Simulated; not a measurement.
GeC5. Total charge 0; singlet. Geometry PBE-D4/def2-SVP; atoms count from 1.

Cartesian coordinates in Å:
```
Ge 1.203 -1.742 1.792
C 0.602 -1.061 0.062
C -1.248 1.810 -1.859
C -0.688 0.997 -1.025
C 0.237 -0.156 1.188
C -0.106 0.152 -0.158
```

The restricted singlet is unstable towards broken spin symmetry in Hartree–Fock (as tested in another run); at PBE0-D4/def2-TZVP this wasn't settled. Another isomer (singlet) lies 0.23 eV lower at PBE0-D4/def2-TZVP; other spin states weren't run for this one.

Estimate the Mulliken populations from the PBE0/def2-TZVP orbitals of the program.


| atom | charge (e) |
| --- | --- |
| Ge1 | 0.44 |
| C2 | -0.12 |
| C3 | -0.37 |
| C4 | 0.20 |
| C5 | -0.12 |
| C6 | -0.04 |
Mulliken values depend strongly on the basis.

And the Mayer bond orders between heavy atoms (over 0.3)?

Ge1–C2 0.85 (1.95 Å); Ge1–C5 0.85 (1.95 Å); C2–C5 1.13 (1.49 Å); C2–C6 1.06 (1.42 Å); C3–C4 1.30 (1.29 Å); C4–C6 1.68 (1.34 Å); C5–C6 1.06 (1.42 Å).
